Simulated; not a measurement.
The numbers below are computed, except where a source is named.
Fm57+, configuration [Kr] 4d7. Code: a radial shooting solver on a logarithmic mesh with Libxc functionals. Model: scalar-relativistic Kohn-Sham, PBE, spin-polarised, spherical densities, finite nucleus; open shells are filled with parallel spins first (spin-orbit coupling, left out, can overturn this in heavy ions); Fermi nuclear charge, rms radius 5.89 fm (estimated from 0.836 A^(1/3) + 0.57 fm).

Normalised radial functions P(r) = r R(r), r in bohr:

```
   r/bohr * 4s up (the largest magnitude, 2.33, reaches the edge; | marks zero)
0.0009054                             |    *
 0.001151                             |    *
 0.001463                             |     *
 0.001845                             |      *
 0.002346                             |      *
 0.002982                             |       *
 0.003791                             |       *
 0.004781                             |       *
 0.006078                             |      *
 0.007726                             |     *
 0.009744                             |   *
  0.01239                             |*
  0.01575                          *  |
  0.02002                      *      |
  0.02525                   *         |
  0.03209                 *           |
   0.0408                   *         |
  0.05145                          *  |
  0.06541                             |     *
  0.08315                             |              *
   0.1057                             |               *
   0.1333                             |       *
   0.1695                    *        |
   0.2154     *                       |
   0.2717  *                          |
   0.3454          *                  |
   0.4391                    *        |
   0.5582                           * |
   0.7039                             *
   0.8948                             *
```

4s up: eigenvalue -4623.9 eV, 3 radial nodes at r = 0.0132, 0.0560, 0.150 bohr, <r> = 0.262 bohr, 90 % of the charge inside 0.371 bohr.

Run time: the calculation behind this took 0.22 s on one thread (processor not recorded).
